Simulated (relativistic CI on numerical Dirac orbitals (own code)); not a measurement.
Method of calculation: Dirac-Coulomb-Breit CI, orbitals from a KLI potential per configuration, model QED, unscaled Slater integrals (own radial code, finite nucleus).

The strongest absorption lines from the ground level of an ion, among the configurations computed and to levels below about 142 eV (vacuum wavelength in nm, gf): 9.0006 (5.8), 13.866 (1.2), 14.188 (21), 14.352 (2.6), 14.875 (11), 15.673 (3.2), 22.768 (1), 23.266 (1.2).

**Question.** Which ion is it?
A. Lv XV
B. Lv XVII
C. Lv XIII
D. Fl XIII

**Answer.** A. Lv XV has 102 electrons and the ground level 6p6 6d2 3F_2; the strongest line goes to 6p6 6d 6f 3G°_3. The pattern of lines fixes the number of electrons, and along that sequence the line energies rise steadily with the charge (about as its square where n changes within one kind of shell, about linearly where n is kept but much faster in heavy ions where fine structure, which grows about as Z⁴, sets the gap, and irregularly where shells cross), which fixes Z. Configurations outside the model, such as inner-shell arrays, can give stronger lines. At this charge energies of transitions that change n are usually good to better than 1 %, and those within a shell (Δn = 0) to a few per cent. Terms inside the open d or f shell come out 10 to 20 % too wide with unscaled integrals. Levels and lines within the n = 5 or 6 shells can be off by up to 10 % or somewhat more, and those that change n by about 2 %, since core polarisation is missing.

LS names give the leading component of a level, which can be under half, so a name can repeat, a term be missing and a line seem to break the LS rules.

The calculation behind this took 3.6 s (wall time) on one thread of Arm Neoverse N1. The host was shared with other jobs.
